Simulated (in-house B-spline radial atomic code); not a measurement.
Radial electron density of Lr⁶⁺, [Rn] 5f11. Method: scalar-relativistic (X2C) LC-wPBE, spin-polarised, spherical fractional occupations, Fermi nucleus of rms radius 5.94651 fm. Calculated with an all-electron radial atomic-structure program (B-spline basis).

Caution: exact exchange at fractional occupations of open shells leaves self-interaction of up to several eV.

One-electron X2C: radii and densities carry no picture-change correction, so inner-shell <1/r> comes out high (for 1s by about 2 % at Z = 33, 5 % at 54, 10 % at 75, 30 % at 118) and <r> low.

Columns: r (bohr), 4πr²n(r) (electrons per bohr), bar.

```
0.000194    13.43 ###
0.000241    17.25 ####
0.000299    21.86 #####
 0.00037    27.39 ######
0.000459    34.14 #######
0.000569    42.21 #########
0.000706    51.83 ###########
0.000875    63.06 #############
 0.00109    76.31 ################
 0.00135    90.85 ###################
 0.00167    106.6 ######################
 0.00207    123.3 ##########################
 0.00257    139.9 #############################
 0.00318    154.5 ################################
 0.00395      166 ###################################
 0.00489      172 ####################################
 0.00607    171.3 ####################################
 0.00752    163.5 ##################################
 0.00933    150.8 ################################
  0.0116    138.1 #############################
  0.0143    133.3 ############################
  0.0178    142.5 ##############################
  0.0221    166.5 ###################################
  0.0273    194.6 #########################################
  0.0339    210.3 ############################################
  0.0421    200.3 ##########################################
  0.0521      175 #####################################
  0.0647    164.3 ##################################
  0.0802    184.5 #######################################
  0.0994    205.9 ###########################################
   0.123    186.9 #######################################
   0.153    143.9 ##############################
    0.19    136.6 #############################
   0.235    155.1 ################################
   0.291      137 #############################
   0.361    85.99 ##################
   0.448     58.7 ############
   0.556    57.29 ############
   0.689    49.66 ##########
   0.855     34.5 #######
    1.06    22.76 #####
    1.31     14.1 ###
    1.63    6.593 #
    2.02    2.055 
    2.51   0.3712 
    3.11  0.03637 
    3.85  0.00162 
    4.78 2.726e-05
```

On this grid the curve has 4 maxima, near 0.00489, 0.0339, 0.0994, 0.235 bohr.

The 5f up radial function P(r) = rR(r), positive near the nucleus:

```tsv
r (bohr)	P
0.0143	0.001172
0.0221	0.005129
0.0339	0.02021
0.0521	0.07073
0.0802	0.2059
0.123	0.4492
0.19	0.6338
0.291	0.3315
0.448	-0.5345
0.689	-1.143
1.06	-0.9215
1.63	-0.3862
2.51	-0.07453
3.85	-0.004642
```

Time and hardware: the calculation behind this took 3.8 s on one thread (processor not recorded).
